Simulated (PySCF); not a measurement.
## Computed properties of In(H)2(F)(NH3) (FH₅InN), SMILES N.[F][InH2] (of its parts, which are bonded in the computed structure), neutral, multiplicity 1

In(H)2(F)(NH3) (FH5InN), SMILES N.[InH2][F] (of its parts, which are bonded in the computed structure), neutral, multiplicity 1. Geometry optimised at B3LYP-D3(BJ)/def2-SVP. The def2 effective core potentials stand for the cores of In; spin–orbit coupling is left out. One conformer was computed; it need not be the lowest. All values are computed for the isolated molecule unless a solvent is named; none is compared with measurement here.

**Structure.** The optimised structure has Cs symmetry. All 18 harmonic modes at B3LYP-D3(BJ)/def2-SVP (PySCF) are real, so it is a minimum.

**Vibrations.** The strongest infrared lines (harmonic, unscaled, degenerate partners summed) lie at 1789 cm⁻¹ (310 km/mol, H 99 %), 1126 cm⁻¹ (174 km/mol, H 84 %, N 16 %), 638 cm⁻¹ (155 km/mol, H 87 %, N 11 %). The softest mode is at 153 cm⁻¹ and the zero-point energy is 32.5 kcal/mol.

**Electronic structure.** B3LYP/def2-TZVPD (PySCF) places the frontier levels at -7.80 and -0.99 eV, a gap of 6.81 eV, and gives a dipole moment of 4.50 D and a mean polarisability of 52.6 bohr³.

**Excitations.** TDA-CAM-B3LYP/def2-SVPD (PySCF) has S1 at 6.45 eV (192 nm, f = 0.008, weak); the most intense of the 10 singlets computed lies at 8.28 eV (f = 0.33). T1 (TDA) is at 5.92 eV, 0.53 eV under S1. No vertical singlet excitation falls in the visible range (under 3.1 eV).
